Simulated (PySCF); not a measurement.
Someone meant to run CASSCF(4,6)/6-31G* (PySCF) on HF2O, charge +1, singlet, at a GFN2-xTB geometry.

The PySCF input:
```python
from pyscf import gto, scf, mcscf
import numpy

mol = gto.M(
    atom='''
F    -0.021022    1.090998   -0.294972
O     0.159189    0.002840    0.494662
F    -0.050006   -1.095741   -0.273088
H    -0.634258    0.019968    1.155242
''',
    basis='6-31g*',
    charge=1,
    spin=0,
    verbose=4,
)

mf = scf.RHF(mol)
mf.kernel()
mc = mcscf.CASSCF(mf, 6, 4)
mc.fix_spin_(ss=0.0)
mc.max_cycle_macro = 1
mc.kernel()
occ = numpy.linalg.eigvalsh(mc.fcisolver.make_rdm1(mc.ci, mc.ncas, mc.nelecas))[::-1]
ss = mc.fcisolver.spin_square(mc.ci, mc.ncas, mc.nelecas)[0]
print('natural occupations', occ.round(4), ' <S^2>', round(ss, 4))
```

What the program printed (banner, timings and long lists left out):

```
CAS (2e+2e, 6o), ncore = 11, nvir = 27
max_cycle_macro = 1
max_cycle_micro = 4
conv_tol = 1e-07
conv_tol_grad = None
orbital rotation max_stepsize = 0.02
orbital rotation threshold for CI restart = 0.01
augmented hessian ah_max_cycle = 30
augmented hessian ah_conv_tol = 1e-12
augmented hessian ah_linear dependence = 1e-14
augmented hessian ah_level shift = 1e-08
augmented hessian ah_start_tol = 2.5
augmented hessian ah_start_cycle = 3
augmented hessian ah_grad_trust_region = 3
kf_trust_region = 3
kf_interval = 4
ci_response_space = 4
ci_grad_trust_region = 3
with_dep4 0
natorb = False
canonicalization = True
sorting_mo_energy = False
ao2mo_level = 2
internal_rotation = False
******** <class 'pyscf.fci.addons.SpinPenaltyFCISolver'> ********
max. cycles = 50
conv_tol = 1e-08
davidson only = True
linear dependence = 1e-12
level shift = 0.001
max iter space = 12
nroots = 1
pspace_size = 400
spin = None
CASCI E = -273.627814636142  S^2 = 0.0000000
Set conv_tol_grad to 0.000316228
macro iter   1 ( 21 JK    4 micro), CASSCF E = -273.640974278183  dE = -1.31596420e-02  S^2 = 0.0000000
               |grad[o]|=0.0209  |grad[c]|=0.106  |ddm|=0.171  |maxRot[o]|=0.158
1-step CASSCF not converged,   1 macro ( 21 JK   4 micro) steps
CASSCF canonicalization
Density matrix diagonal elements [1.97645813e+00 1.98441903e+00 2.31180099e-02 1.11759736e-02
 4.04074452e-03 7.88120962e-04]
CASSCF energy = -273.640974278183
CASCI E = -273.640974278183  E(CI) = -7.03428013558016  S^2 = 0.0000000
natural occupations [1.9854e+00 1.9769e+00 2.5800e-02 1.0700e-02 1.2000e-03 0.0000e+00]  <S^2> 0.0
```

**Question.** What went wrong, and how is it mended?

**Answer.** max_cycle_macro is too small. The run doesn't converge: `1-step CASSCF not converged,   1 macro ( 21 JK   4 micro) steps`. Mend: leave the default.
```diff
 mc.fix_spin_(ss=0.0)
-mc.max_cycle_macro = 1
 mc.kernel()
```
The mended run converges to -273.73604 Eh.
